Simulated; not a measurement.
These are the eigenvalues of the occupied orbitals of an atom or ion with whole-number occupations (hartree). Method: scalar-relativistic Kohn-Sham, LB94 model potential, spin-polarised, spherical densities, finite nucleus; Fermi nuclear charge, rms radius of each element as measured or else 0.836 A^(1/3) + 0.57 fm; computed with a radial shooting solver on a logarithmic mesh with Libxc functionals.

orbital  eigenvalue
1s up     -5136.858
1s down   -5136.852
2s up     -1100.065
2s down   -1100.027
2p up     -919.4879
2p down   -919.4368
3s up     -383.1656
3s down   -383.1370
3p up     -333.2324
3p down   -333.2113
3d up     -295.4485
3d down   -295.4296
4s up     -185.0912
4s down   -185.0263
4p up     -166.5978
4p down   -166.5096

Which element is it, and in what charge state? The configuration may be excited. Open shells, if any, are filled with parallel spins first.

Answer. Z = 98, californium, charge +63: Cf63+ in [Ar] 3d10 4s2 4p5. The list shows which subshells hold electrons but not how many an open one holds; the 1s level, -5136.9 hartree, gives Z - s = 101.4 by -(Z - s)^2/2, which with screening and relativity narrows Z to a few neighbours, and the depths of the outer levels then fix element, charge and occupations together.

Time and hardware: the run behind this needed 0.23 s of wall time on one thread (processor not recorded).
